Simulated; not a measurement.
All-electron atom: the californium ion Cf66+ in [Ar] 3d10 4s2 4p2 (the NIST ground configuration). Calculated with a radial shooting solver on a logarithmic mesh with Libxc functionals: Dirac Kohn-Sham, PBEsol, spin-unpolarised, spherical densities, point nucleus; open shells fill j = l - 1/2 first.

Unscreened Slater integrals over Kohn-Sham orbitals (eV). Large and small components are both included. Empty in this configuration: 4p3/2.

integral,value
"F0(4p1/2,4p1/2)",95.864
"F0(4p1/2,4s1/2)",94.679
"G1(4p1/2,4s1/2)",61.885
"F0(4p1/2,3d5/2)",118.76
"G3(4p1/2,3d5/2)",12.434
"F0(4p1/2,3d3/2)",119.92
"G1(4p1/2,3d3/2)",12.178
"F0(4p1/2,4p3/2)",90.862
"G2(4p1/2,4p3/2)",43.049
"F0(4s1/2,4s1/2)",93.653
"F0(4s1/2,3d5/2)",116.18
"G2(4s1/2,3d5/2)",11.788
"F0(4s1/2,3d3/2)",117.20
"G2(4s1/2,3d3/2)",11.490
"F0(4s1/2,4p3/2)",89.961
"G1(4s1/2,4p3/2)",58.051
"F0(3d5/2,3d5/2)",194.96
"F2(3d5/2,3d5/2)",100.47
"F4(3d5/2,3d5/2)",64.912
"F0(3d5/2,3d3/2)",199.08
"F2(3d5/2,3d3/2)",101.65
"G2(3d5/2,3d3/2)",98.096
"G4(3d5/2,3d3/2)",63.326
"F0(3d5/2,4p3/2)",109.85
"F2(3d5/2,4p3/2)",32.664
"G1(3d5/2,4p3/2)",10.365
"G3(3d5/2,4p3/2)",10.635
"F0(3d3/2,3d3/2)",203.59
"F2(3d3/2,3d3/2)",103.30
"F0(3d3/2,4p3/2)",110.83
"F2(3d3/2,4p3/2)",31.816
"G1(3d3/2,4p3/2)",10.330
"G3(3d3/2,4p3/2)",10.338
"F0(4p3/2,4p3/2)",86.865
"F2(4p3/2,4p3/2)",44.472

Time and hardware: the run behind this took 0.14 s of wall time on one thread (processor not recorded).
